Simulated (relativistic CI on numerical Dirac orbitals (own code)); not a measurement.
# One change at a time: Og⁺

Base calculation: Dirac-Coulomb-Breit CI, orbitals from a KLI potential per configuration, model QED, valence Slater integrals scaled by 0.85, P86 correlation energy added to each configuration.

Configurations in the expansion (outside the closed core [Rn] 5f14 6d10): 7s²7p⁵, 7s²7p⁴7d, 7s²7p⁴8s, 7s7p⁶, 7s²7p⁴8p, 7s²7p⁴9s, 7s²7p⁴8d, 7s²7p⁴9p, 7s²7p⁴10s, 7s²7p⁴7f, 7s²7p⁴6f, 7s²7p⁴9d, 7s²7p⁴5g, 7s²7p⁴10p, 7s²7p⁴8f, 7s7p⁵7d, 7s²7p³7d², 7s²7p²7d³, 7s²7p²7d²8s, 7s²7p²7d²8p, 7s²7p²7d²9s, 7s²7p²7d²8d, 7s²7p³6f², 7s²7p²6f²7d, 7s²7p²6f²8s, 7s²7p²6f²8p, 7s²7p²6f²9s, 7s²7p²6f²8d. Double excitations out of closed p, d and f shells are left out; levels of such configurations are missing from the list, as are those of other unlisted configurations, and high levels can miss mixing partners. These lack a partner that the ground configuration has and come out too high: 7s²7p⁴9p, 7s²7p⁴10s, 7s²7p⁴7f, 7s²7p⁴6f, 7s²7p⁴9d.

The lowest level and the first level of each name with at least 55 % of one term (blank where a level has no safe partner in the second run):

| Level | Base (cm⁻¹) | Shift (cm⁻¹) |
| --- | --- | --- |
| 7s²7p⁵ ²P°3/2 | 0.0 | 0.0 |
| 7s²7p⁴8s ⁴P5/2 | 49326.3 | +586.6 |
| 7s²7p⁴8s ²S1/2 | 61061.9 | +588.5 |
| 7s²7p⁴7d ²P1/2 | 72543.1 | +534.1 |
| 7s²7p⁴7d ⁴F9/2 | 73191.6 | +532.5 |
| 7s²7p⁴8p ²P°1/2 | 80096.1 | +1698.7 |
| 7s²7p⁴8p ⁴D°7/2 | 81558.7 | +1701.4 |
| 7s²7p⁵ ²P°1/2 | 88010.2 | +361.4 |
| 7s²7p⁴9s ⁴P5/2 | 92855.6 | +2512.9 |
| 7s²7p⁴8d ²P1/2 | 100668.6 | +2461.3 |
| 7s²7p⁴6f ⁴G°11/2 | 100815.6 | +1711.0 |
| 7s²7p⁴8d ⁴F9/2 | 101042.7 | +2464.8 |
| 7s²7p⁴6f ²D°3/2 | 101052.7 | +1715.2 |
| 7s²7p⁴8d ²F7/2 | 101431.4 | +2454.1 |

Correlation outside the listed configurations is missing or only estimated: errors of thousands of cm⁻¹ between configurations and terms are usual at this charge. Rates and lifetimes follow the computed energies and can be off by large factors. The fine structure of a lone outer electron comes out too small, for d and f at times inverted, and misplaced configurations move strength between like terms.

**Question.** One thing was changed in a second run, which moved the levels as shown. Which?
A. Breit term removed
B. configuration mixing switched off
C. self-excluded LDA correlation estimate
D. Slater integrals left unscaled
E. QED terms removed
F. one mean potential for all configurations

**Answer.** C. Self-excluded LDA correlation estimate. A correlation estimate moves all levels of a configuration together before mixing; mixed levels move by a weighted share.

LS names give the leading component of a level, which can be under half, so a name can repeat, a term be missing and a line seem to break the LS rules.

Run times: two timed runs behind this took 15 s of wall time each, on one thread of Intel Xeon Platinum 8375C (Ice Lake). The hosts were shared with other jobs.
